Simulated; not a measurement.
Reactions of AlBH4O, SMILES `O[BH][AlH2]`.

Gas-phase electronic energies from the program, PBE0-D4/def2-TZVP geometries. CBS: MP2 limit from def2 TZ/QZ plus the TZ coupled-cluster correction, frozen cores. This one scheme is used for every species. Double bonds are as drawn, so ΔE can hold a change between cis and trans. Functionals use def2-TZVPP. For Ga, Se outer-core shells are correlated without core-valence functions, which leaves a few kJ/mol of doubt a bond. Scalar relativity is left out up to krypton. One conformer a species, not always the lowest. Close contacts that the SMILES don't draw, and that count in the energies: Ga···O 2.21 Å in `OB[NH][GaH2]`.

| reaction | r2SCAN-D4 (kcal/mol) | CCSD(T)/CBS(def2) (kcal/mol) |
| --- | --- | --- |
| `O[BH][AlH2]` + `F[SiH]([SiH3])Cl` → `OB[Si](F)([SiH3])Cl` + `[AlH3]` | -4.9 | -4.3 |
| `O[BH][AlH2]` + `CCN` → `CC[NH][AlH2]` + `BO` | -34.3 | -34.2 |
| `O[BH][AlH2]` + `NCN` → `NC[NH][AlH2]` + `BO` | -34.2 | -34.1 |
| `O[BH][AlH2]` + `[NH2][GaH2]` → `OB[NH][GaH2]` + `[AlH3]` | -34.0 | -33.3 |
| `O[BH][AlH2]` + `OC[SiH2][SiH3]` → `[AlH2][O]C[SiH2][SiH3]` + `BO` | -43.9 | -43.9 |
| `O[BH][AlH2]` + `O[SiH2][SiH3]` → `OBO[SiH2][SiH3]` + `[AlH3]` | -43.9 | -43.3 |
| `O[BH][AlH2]` + `[AlH2]/[CH]=C/Cl` → `OB/[C]([AlH2])=C\Cl` + `[AlH3]` | -15.6 | -14.9 |
| `O[BH][AlH2]` + `C[SeH]` → `C[Se][AlH2]` + `BO` | -40.1 | -40.1 |
| `O[BH][AlH2]` + H₂O → `OBO` + `[AlH3]` | -43.7 | -41.6 |
| `O[BH][AlH2]` + HCl → `[AlH2][Cl]` + `BO` | -50.9 | -50.4 |

Largest T1 diagnostic: 0.014, for `[NH2][GaH2]`.

Wall-clock times of runs on species here (2 to 14 atoms): PBE0-D4/def2-TZVPP single point (23 runs), 0.2 to 4.9 s each; PBE0-D4/def2-TZVP vibrational analysis (18 runs), 0.8 s to 3.7 min each. They ran on 2 to 4 threads of various AMD EPYC, Arm Neoverse and Intel Xeon processors (where recorded). Some hosts were shared, and the program was a development build.
